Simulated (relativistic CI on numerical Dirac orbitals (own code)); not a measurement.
**Electric-dipole transitions in Ra85+**

Calculated at this level of theory: Dirac-Coulomb-Breit CI, orbitals from a KLI potential per configuration, model QED (radiative potential, 1s self-energy scaled to tabulated hydrogen-like ionisation energies), unscaled Slater integrals (own radial code, finite nucleus).

CI space (outside the closed core 1s2): 2s, 2p, 3s, 3p, 3d, 4s, 4p, 4d, 4f, 5s, 5p, 5d, 5f, 5g, 6s, 6p, 6d. Levels of other configurations are missing.

```csv
λ vac (Å),Lower,Upper,A (s⁻¹),gf,Branching (%)
0.5457,2p 2P°_1/2 [2],4d 2D_3/2 [12],1.25e+15,2.24e-01,69.7
0.6371,2p 2P°_3/2 [3],4d 2D_5/2 [14],1.14e+15,4.14e-01,74.4
0.6928,2s 2S_1/2 [1],3p 2P°_3/2 [6],9.47e+14,2.72e-01,98.0
0.7026,2p 2P°_1/2 [2],3d 2D_3/2 [7],3.48e+15,1.03e+00,85.0
0.7341,2s 2S_1/2 [1],3p 2P°_1/2 [5],1.69e+15,2.73e-01,99.4
0.8529,2p 2P°_3/2 [3],3d 2D_5/2 [8],3.48e+15,2.28e+00,98.9
0.8686,2p 2P°_3/2 [3],3d 2D_3/2 [7],5.75e+14,2.60e-01,14.0
1.4680,3p 2P°_1/2 [5],5d 2D_3/2 [19],1.64e+14,2.12e-01,17.4
1.6541,3p 2P°_3/2 [6],5d 2D_5/2 [20],1.90e+14,4.66e-01,23.8
1.6566,3d 2D_3/2 [7],5f 2F°_5/2 [21],2.52e+14,6.21e-01,58.8
1.7104,3d 2D_5/2 [8],5f 2F°_7/2 [23],2.49e+14,8.74e-01,61.3
2.0133,3s 2S_1/2 [4],4p 2P°_3/2 [11],1.05e+14,2.56e-01,17.3
2.0344,3p 2P°_1/2 [5],4d 2D_3/2 [12],2.92e+14,7.26e-01,16.3
2.1609,3s 2S_1/2 [4],4p 2P°_1/2 [10],2.18e+14,3.05e-01,22.4
2.3849,3p 2P°_3/2 [6],4d 2D_5/2 [14],3.80e+14,1.94e+00,24.9
2.3902,3d 2D_3/2 [7],4f 2F°_5/2 [13],7.38e+14,3.79e+00,90.6
2.4374,3p 2P°_3/2 [6],4d 2D_3/2 [12],6.80e+13,2.42e-01,3.8
2.4909,3d 2D_5/2 [8],4f 2F°_7/2 [15],7.50e+14,5.58e+00,96.7
2.5179,3d 2D_5/2 [8],4f 2F°_5/2 [13],4.92e+13,2.80e-01,6.0
2.6757,3p 2P°_3/2 [6],4s 2S_1/2 [9],1.62e+14,3.48e-01,32.2
3.3836,4p 2P°_3/2 [11],6d 2D_5/2 [29],4.72e+13,4.86e-01,10.1
3.4110,2s 2S_1/2 [1],2p 2P°_3/2 [3],5.17e+13,3.61e-01,99.7
4.4641,4p 2P°_1/2 [10],5d 2D_3/2 [19],5.15e+13,6.16e-01,5.5
4.7888,4s 2S_1/2 [9],5p 2P°_1/2 [17],4.96e+13,3.41e-01,8.8
5.1361,4p 2P°_3/2 [11],5d 2D_5/2 [20],7.80e+13,1.85e+00,9.8
5.1468,4d 2D_3/2 [12],5f 2F°_5/2 [21],1.34e+14,3.19e+00,31.3
5.3337,4d 2D_5/2 [14],5f 2F°_7/2 [23],1.41e+14,4.83e+00,34.8
5.3338,4f 2F°_5/2 [13],5g 2G_7/2 [22],2.29e+14,7.82e+00,94.5
5.4206,4f 2F°_7/2 [15],5g 2G_9/2 [24],2.32e+14,1.02e+01,97.9
5.8280,4p 2P°_3/2 [11],5s 2S_1/2 [16],5.37e+13,5.47e-01,17.3
8.3200,5p 2P°_1/2 [17],6d 2D_3/2 [28],1.38e+13,5.73e-01,2.5
9.4626,5p 2P°_3/2 [18],6d 2D_5/2 [29],2.30e+13,1.85e+00,4.9
10.774,5d 2D_3/2 [19],6p 2P°_1/2 [26],1.27e+13,4.44e-01,3.7
10.821,5p 2P°_3/2 [18],6s 2S_1/2 [25],2.14e+13,7.51e-01,10.9
11.517,3s 2S_1/2 [4],3p 2P°_3/2 [6],8.30e+12,6.60e-01,0.9
12.167,3p 2P°_1/2 [5],3d 2D_3/2 [7],4.73e+12,4.20e-01,0.1
27.669,4s 2S_1/2 [9],4p 2P°_3/2 [11],2.04e+12,9.36e-01,0.3
29.124,4p 2P°_1/2 [10],4d 2D_3/2 [12],1.48e+12,7.53e-01,0.1
54.706,5s 2S_1/2 [16],5p 2P°_3/2 [18],6.70e+11,1.20e+00,0.2
57.482,5p 2P°_1/2 [17],5d 2D_3/2 [19],5.29e+11,1.05e+00,0.1
95.470,6s 2S_1/2 [25],6p 2P°_3/2 [27],2.67e+11,1.46e+00,0.1
100.21,6p 2P°_1/2 [26],6d 2D_3/2 [28],2.20e+11,1.32e+00,0.0
106.04,4p 2P°_3/2 [11],4d 2D_5/2 [14],3.82e+10,3.87e-01,0.0
206.82,5p 2P°_3/2 [18],5d 2D_5/2 [20],1.41e+10,5.44e-01,0.0
357.69,6p 2P°_3/2 [27],6d 2D_5/2 [29],6.02e+09,6.93e-01,0.0
```

Terms are leading LS components. Brackets give the number of a level in order of energy, since labels repeat. The list gives strong lines, with weight on those to low levels, without lines whose two gauges differ by over a factor of 2.5. Levels whose partners in the same complex of configurations lie outside the list can be far off, and so can their lines. Rates are taken at the computed energies, electric ones in the length gauge.

At this charge energies of transitions that change n are usually good to better than 1 %, and those within a shell (Δn = 0) to a few per cent.

Timing: the calculation behind this took 1.4 s of wall time on one thread (processor not recorded).
